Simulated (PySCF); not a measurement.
## [Ag(NCH)5]2+: apical angle varied

[Ag(NCH)5]2+ holds Ag(II), d9, at total charge +2. The structure is a model geometry with rigid ligands and bond lengths from ionic radii, not a minimum; coordination square pyramidal, point group C4v, metal–donor distances 2.30 Å.

```
16

Ag    0.0000    0.0000    0.0000
N     0.0000    0.0000    2.3000
C     0.0000    0.0000    3.4500
H     0.0000    0.0000    4.5300
N     2.2651    0.0000   -0.3994
C     3.3976    0.0000   -0.5991
H     4.4612    0.0000   -0.7866
N    -2.2651    0.0000   -0.3994
C    -3.3976    0.0000   -0.5991
H    -4.4612    0.0000   -0.7866
N     0.0000    2.2651   -0.3994
C     0.0000    3.3976   -0.5991
H     0.0000    4.4612   -0.7866
N     0.0000   -2.2651   -0.3994
C     0.0000   -3.3976   -0.5991
H     0.0000   -4.4612   -0.7866
```

Method (PySCF 2.14, density fitting): CASSCF(9,5) with orbitals averaged over all microstates of the shell, strongly contracted NEVPT2 on the averaged canonical orbitals; basis x2c-TZVPall on the metal, x2c-SVPall elsewhere; spin-free X2C; gas phase; spin-orbit coupling by state interaction with the mean-field operator over all roots.

The angle between the apical bond and the four basal bonds is varied.

| apical angle | group | ground | next state (NEVPT2) / cm⁻¹ | orbital energies above the lowest (NEVPT2 fit) / cm⁻¹ | μeff(300 K) / μB |
| --- | --- | --- | --- | --- | --- |
| 90.0° | C4v | 2B1 | 2A1 7087 | 0 0 953 7970 15057 | 2.08 |
| 95.0° | C4v | 2B1 | 2A1 7280 | 0 0 659 7296 14576 | 2.09 |
| 100.0° | C4v | 2B1 | 2A1 7302 | 0 0 7 6184 13486 | 2.10 |
| 105.0° | C4v | 2B1 | 2A1 7136 | 0 950 950 5686 12822 | 2.13 |
| 110.0° | C4v | 2B1 | 2A1 6768 | 0 2126 2126 5228 11996 | 2.16 |

The geometry is a model, and the complex may not exist in this form. NEVPT2 lifts 2B2 from 10334 to 13479 cm⁻¹; on the d shell alone such lifts tend to overshoot.

Time and hardware: 5 timed runs behind this (inputs of 16 atoms) took 23 to 30 s of wall time each (median 25 s), on one thread of Arm Neoverse V2. The hosts were shared with other jobs.
